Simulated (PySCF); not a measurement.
**Pa⁺: ionisation energy**

Pa⁺ [Rn] 5f2 7s2 (high-spin determinant) → Pa²⁺ [Rn] 5f2 6d1 (high-spin determinant), as a difference of total energies. Computed with PySCF 2.14 in cc-pVDZ-X2C (9s8p6d4f1g, 100 functions), with scalar relativity by spin-free X2C-1e. Correlated levels: valence: [Xe] 4f14 5d10 frozen; valence and next inner shell: [Kr] 4d10 4f14 frozen. The calculations carry no spin-orbit coupling.

| method | ionisation energy (eV) |
| --- | --- |
| UHF | 10.662 |
| LDA | 12.637 |
| PBE | 12.168 |
| PBE0 | 11.871 |
| MP2 (valence) | 12.040 |
| SCS-MP2 (valence and next inner shell) | 12.192 |

Question: Estimate what MP2 (valence and next inner shell) gives.

Answer: 12.297 eV, closest to SCS-MP2 (valence and next inner shell) among the rows shown.

Question: Estimate what SCS-MP2 (valence) gives.

Answer: 11.989 eV, closest to MP2 (valence) among the rows shown.

A first-order spin-orbit estimate (lowest level to lowest level, LS coupling) adds -0.256 eV.

The ground level that NIST lists for one species does not belong to the high-spin term computed here, so part of any gap is the choice of state.

Errors of the correlated levels include the incompleteness of this basis and the frozen core.

One determinant can mix LS terms or lose the atom's symmetry, so its energy needn't be that of a pure term.

For comparison: 11.9 ± 0.4 eV (semi-empirical (NIST evaluation); NIST Atomic Spectra Database, ionization energies).
